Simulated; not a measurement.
Reaction (ligand exchange at a Te–C bond): `C#CC[TeH]` + PH₃ → `P[TeH]` + `C#CC`

Computed with an electronic-structure code on PBE0-D4/def2-TZVP structures; ΔE is electronic, products minus reactants. CCSD(T)/CBS adds triple-zeta CCSD(T) − MP2 to the extrapolated MP2 energy (def2 sets, frozen cores). This one scheme is used for every species. Functionals use def2-TZVPP. def2 core potentials past Kr. For Te outer-core shells are correlated without core-valence functions, which leaves a few kJ/mol of doubt a bond.

`C#CC[TeH]`:

Cartesian coordinates in Å:
```
C 0.547 1.403 -1.552
C 0.447 0.587 -0.677
C 0.288 -0.384 0.371
Te -1.826 -0.575 0.833
H 0.649 2.124 -2.328
H 0.646 -1.366 0.063
H 0.796 -0.074 1.283
H -1.548 -1.716 2.006
```

PH₃:

```xyz
4

P     0.186    0.124   -0.536
H     0.079    1.098    0.492
H     0.836   -0.811    0.312
H    -1.101   -0.411   -0.269
```

`P[TeH]`:

Z-matrix (Å, degrees):
```
P
Te 1 2.468
H 1 1.419 2 96.1
H 1 1.419 2 96.1 3 -93.8
H 2 1.658 1 91.5 3 -133.4
```

`C#CC`:

```xyz
7

C    -1.435    0.758    0.507
C    -0.422    0.223    0.149
C     0.801   -0.423   -0.283
H    -2.333    1.233    0.824
H     1.145   -1.144    0.462
H     0.648   -0.957   -1.224
H     1.596    0.310   -0.436
```

Task: Is it downhill or uphill in electronic energy at CCSD(T)/CBS, and by how much? (Estimate.)

Result: the program gave: Downhill: ΔE = -71.0 kJ/mol.

Task: What do these levels give: BLYP-D4, B2PLYP, BHLYP, LC-ωPBE, CCSD/def2-TZVPP, HF/def2-QZVPP? (An estimate is asked.)

Result: Computed: BLYP-D4 -69.7, B2PLYP -72.2, BHLYP -77.5, LC-ωPBE -76.5, CCSD/def2-TZVPP -66.7, HF/def2-QZVPP -78.5 kJ/mol.

Largest T1 diagnostic among the species: 0.013.

From BLYP to BHLYP (50 % exact exchange), in def2-TZVPP and without D4, ΔE moves by −3.6 kJ/mol. In def2-TZVPP, CCSD(T) changes the Hartree–Fock value by +13.0 kJ/mol (the triples alone add +1.4 kJ/mol) and MP2 changes it by +12.3 kJ/mol.

Wall times of runs on species here (4 to 8 atoms): BLYP-D4/def2-TZVPP single point (4 runs), 0.6 to 2.3 s each on 2 to 4 threads; PBE0-D4/def2-TZVPP single point (4 runs), 0.65 to 2.7 s each on 2 to 4 threads; PBE0-D4/def2-TZVP relaxation (4 runs), 2.5 to 29 s each on 2 to 4 threads; CCSD(T)/def2-QZVPP single point, 10 s on 2 threads; MP2/def2-QZVPP single point (2 runs), 5.5 to 17 s each on 2 threads; PBE0-D4/def2-TZVP vibrational analysis (4 runs), 8.5 s to 1.9 min each on 2 to 4 threads. They ran on Arm Neoverse V1 or Arm Neoverse V2 (where recorded). Some hosts were shared, and the program was a development build.
